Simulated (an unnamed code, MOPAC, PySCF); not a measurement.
Positional isomers: styrene silyl+vinyl. All species are isolated molecules in the gas phase. One relaxed conformer stands for each flexible species; it need not be the lowest. Strings in code marks are SMILES.

Quantity: electronic energy of isomers of C10H12Si relative to `C=C/C=C/c1ccc([SiH3])cc1` (C–C–C–C torsion 180°, C–C–C–C torsion -2°), in kJ/mol. The restricted reference of `C=C/C=C(/[SiH3])c1ccccc1`, `C=C/C=C(\[SiH3])c1ccccc1`, `C=C/C=C/c1ccc([SiH3])cc1` and `C=C/C=C/c1ccccc1[SiH3]` is unstable towards unrestricted orbitals. Semi-empirical values (MOPAC) are differences of heats of formation.

Level 1: frozen-core MP2/cc-pVDZ // B3LYP-D3(BJ)/def2-SVP (unnamed code)
Level 2: B3LYP/6-311+G** // B3LYP-D3(BJ)/def2-SVP (PySCF)
Level 3: frozen-core MP2/6-31G* // B3LYP-D3(BJ)/def2-SVP (PySCF)
Level 4: PM7 // B3LYP-D3(BJ)/def2-SVP (MOPAC)

```
species                                                                     level 2  level 3  level 4
--------------------------------------------------------------------------  -------  -------  -------
`C=C/C=C(\[SiH3])c1ccccc1` (C–C–C–C torsion -178°, Si–C–C–C torsion -142°)    15.81     6.16    13.57
`C=C/C=C(/[SiH3])c1ccccc1` (C–C–C–C torsion -180°, Si–C–C–C torsion -89°)     14.00     1.13    -9.12
`C=C/C=C/c1ccccc1[SiH3]` (C–C–C–C torsion 180°, C–C–C–C torsion -11°)          7.71     3.70    15.53
```

Problem. What does level 1 give for each?

Solution. 
- `C=C/C=C(\[SiH3])c1ccccc1` (C–C–C–C torsion -178°, Si–C–C–C torsion -142°): 7.08
- `C=C/C=C(/[SiH3])c1ccccc1` (C–C–C–C torsion -180°, Si–C–C–C torsion -89°): 3.06
- `C=C/C=C/c1ccccc1[SiH3]` (C–C–C–C torsion 180°, C–C–C–C torsion -11°): 3.12
